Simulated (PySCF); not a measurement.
**Bonding in `CCC[SiH2][SiH3]`**

C₃H₁₂Si₂.
Numbering: `[CH3:1][CH2:2][CH2:3][SiH2:4][SiH3:5]` (hydrogens: H6, H7, H8 on C1; H9, H10 on C2; H11, H12 on C3; H13, H14 on Si4; H15, H16, H17 on Si5)

Geometry (PBE0-D3(BJ)/def2-SVP, Å), atoms numbered from 1 in this order:
```xyz
17
C3H12Si2 angstrom
C     -2.527    0.703   -0.272
C     -1.209   -0.050   -0.357
C     -0.383    0.034    0.925
Si     1.267   -0.889    0.855
Si     2.668    0.018   -0.798
H     -2.362    1.775   -0.074
H     -3.102    0.621   -1.207
H     -3.157    0.312    0.543
H     -1.403   -1.109   -0.601
H     -0.618    0.342   -1.204
H     -0.172    1.088    1.178
H     -0.958   -0.370    1.778
H      1.038   -2.338    0.546
H      1.968   -0.807    2.177
H      2.040   -0.102   -2.152
H      3.992   -0.677   -0.832
H      2.903    1.471   -0.524
```

Bond orders from the PBE0/pcSseg-1 density (PySCF). Isolated species at its PBE0-D3(BJ)/def2-SVP geometry (one conformer only).

(1) Where do the orders between heavy atoms depart from those drawn in the SMILES?

(2) Set the Mayer orders of the bonds beside their lengths.

## Answers

(1) The largest departure is 0.081, at C3–Si4 (drawn single, 0.919) and Si4–Si5 (drawn single, 0.919).

(2) 
```
   bond  drawn as  length (Å)  Mayer order
  C1–C2    single       1.521        1.063
  C2–C3    single       1.528        1.021
 C3–Si4    single       1.892        0.919
Si4–Si5    single       2.349        0.919
  C1–H6    single       1.102        0.967
  C1–H7    single       1.101        0.967
  C1–H8    single       1.102        0.967
  C2–H9    single       1.104        0.948
 C2–H10    single       1.105        0.946
 C3–H11    single       1.105        0.940
 C3–H12    single       1.105        0.942
Si4–H13    single       1.499        0.932
Si4–H14    single       1.498        0.938
Si5–H15    single       1.497        0.926
Si5–H16    single       1.496        0.934
Si5–H17    single       1.498        0.924
```

By pair of heavy elements: C–C: lowest C2–C3 (1.021, 1.528 Å), highest C1–C2 (1.063, 1.521 Å).

**Question.** Sum the orders of all bonds at each heavy atom with more than one neighbour and set the sums beside the valence in the SMILES.

**Answer.** C1 3.964 (drawn 4), C2 3.978 (drawn 4), C3 3.822 (drawn 4), Si4 3.708 (drawn 4), Si5 3.703 (drawn 4). Orders between atoms that aren't bonded are not in these sums.

For a closed shell the Mayer order of atoms A and B is Σ (PS)μν (PS)νμ over the basis functions μ on A and ν on B, with P the density and S the overlap matrix.

These values come from a run that also computed NMR shieldings. The run took 17 s on Arm Neoverse V1, one thread (shared host).
